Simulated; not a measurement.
Cu(NH3)(OMe) (CH6CuNO). Total charge 0; singlet. Geometry PBE-D4/def2-SVP.

```tsv
atom	x (Å)	y (Å)	z (Å)
Cu1	-0.211	0.248	-0.534
N2	-0.897	-0.498	-2.170
H3	-1.847	-0.884	-2.062
H4	-0.307	-1.266	-2.527
H5	-0.950	0.205	-2.925
O6	0.410	1.093	0.912
C7	0.841	0.421	2.044
H8	0.049	-0.180	2.574
H9	1.214	1.154	2.808
H10	1.697	-0.294	1.880
```

Estimate the orbital energies around the gap (eV) with PBE-D4/def2-SVP, r2SCAN-D4/def2-TZVP, r2SCAN-D4/def2-TZVPD, PBE0-D4/def2-SVP, BHLYP-D4/def2-TZVP.


```
orbital  PBE-D4/def2-SVP  r2SCAN-D4/def2-TZVP  r2SCAN-D4/def2-TZVPD  PBE0-D4/def2-SVP  BHLYP-D4/def2-TZVP
 HOMO−9            -9.03                -9.64                 -9.72            -10.53              -12.18
 HOMO−8            -8.70                -9.31                 -9.40            -10.28              -12.01
 HOMO−7            -8.42                -9.09                 -9.19             -9.93              -11.70
 HOMO−6            -5.37                -6.00                 -6.08             -7.31               -9.81
 HOMO−5            -5.28                -5.99                 -6.08             -7.11               -9.52
 HOMO−4            -4.66                -5.44                 -5.51             -6.84               -9.52
 HOMO−3            -4.60                -5.44                 -5.51             -6.84               -9.46
 HOMO−2            -4.59                -5.28                 -5.35             -6.41               -8.45
 HOMO−1            -3.78                -4.38                 -4.48             -5.04               -6.74
   HOMO            -3.32                -4.02                 -4.15             -4.83               -6.68
   LUMO            -1.18                -0.94                 -1.19             -0.39               -0.16
 LUMO+1             1.08                 1.20                  0.22              1.99                2.12
 LUMO+2             1.41                 1.76                  0.32              2.41                2.37
 LUMO+3             1.41                 1.77                  0.80              2.41                2.39
 LUMO+4             2.31                 2.02                  1.47              3.40                3.42
 LUMO+5             2.63                 2.46                  1.52              3.75                3.86
```

Wall times with 10 atoms in the input: PBE-D4/def2-SVP single point, 1.6 s; PBE0-D4/def2-SVP single point, 2.2 s; r2SCAN-D4/def2-TZVP single point, 4 s; BHLYP-D4/def2-TZVP single point, 4 s; r2SCAN-D4/def2-TZVPD single point, 6 s. They ran on 2 threads of AMD EPYC 7R13. Launch command: `dft run in.yaml --threads 2 --pin off --events-out ev --progress --plain --max-ram 32768MiB --backend cpu`. The times give a sense of scale, and aren't a controlled comparison. The hosts were shared with other jobs. The program was a development build.
